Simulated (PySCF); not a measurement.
Unknown compound

The spectra below were simulated for a compound C$_{2}$H$_{7}$F$_{3}$OSi$_{2}$.

¹H NMR (500 MHz, computed): δ 4.44 (sept, 1H), 4.16 (d, 6H).

¹³C{¹H} NMR (computed): δ 131.3, 61.8.

Level of theory: geometry from GFN2-xTB, shieldings: GIAO PBE0/pcSseg-1, in PySCF (one computed conformer, gas phase, non-relativistic Hamiltonian, rapidly exchanging positions averaged).

Referencing at the same level of theory: ¹H (σref 31.72), ¹³C (σref 186.93) vs TMS.

Task: Choose the structure that fits.
A. CO[SiH2][SiH2]C(F)(F)F
B. F[Si](F)(F)OCC[SiH3]
C. FC(F)(F)CO[SiH2][SiH3]
D. CO[Si@@H]([SiH3])C(F)(F)F
E. FC(F)(F)[SiH2]OC[SiH3]
F. FC(F)(F)OC([SiH3])[SiH3]

Result: F. 

1. Rings plus π bonds: 0.
2. 2 carbon signals for 2 carbons: no two carbons are equivalent.
3. Carbon types of the structure: 1 × C, 1 × CH, leaving 6 H on heteroatoms.
4. δC 131.3: CF3 carbon; 4 electronegative neighbours deshield it.
5. δC 61.8: sp3 CH bonded to O and 2 Si; deshielded by the electronegative neighbour.
6. δH 4.44: hydrogen on an sp3 CH bonded to O and 2 Si; its carbon carries O, hence the downfield position.
7. δH 4.16: hydrogen on a silicon bonded to C.

The others: F[Si](F)(F)OCC[SiH3] would give 3 signals for carbon-bound and other non-exchanging H, not 2; FC(F)(F)[SiH2]OC[SiH3] would give 3 signals for carbon-bound and other non-exchanging H, not 2; CO[Si@@H]([SiH3])C(F)(F)F would give 3 signals for carbon-bound and other non-exchanging H, not 2; FC(F)(F)CO[SiH2][SiH3] would give 3 signals for carbon-bound and other non-exchanging H, not 2; CO[SiH2][SiH2]C(F)(F)F would give 3 signals for carbon-bound and other non-exchanging H, not 2.

Splittings by ¹⁹F in the carbon and heteronuclear signals aren't shown, as no couplings were computed. Shifts are as computed. Against solution values, carbons near 30 ppm lie about +3 ppm off and those near 130 ppm about +5 ppm. Of 1309 compounds with measured shifts, 239 miss one by over three times the rms of a fit or turn the order of signals round; such compounds aren't used in these exercises. No couplings were computed; multiplicities are counted from neighbouring protons, with m where these are inequivalent, close in shift, in a saturated or five-membered ring or joined by F or P, and br s for small geminal =CH2 splittings.

Cost: 6 timed runs behind this (PBE0/pcSseg-1 NMR shielding; inputs of 15 atoms) took 18 to 66 s of wall time each (median 41 s), on one thread of various AMD EPYC, Arm Neoverse and Intel Xeon processors. The hosts were shared with other jobs, which can slow a run.
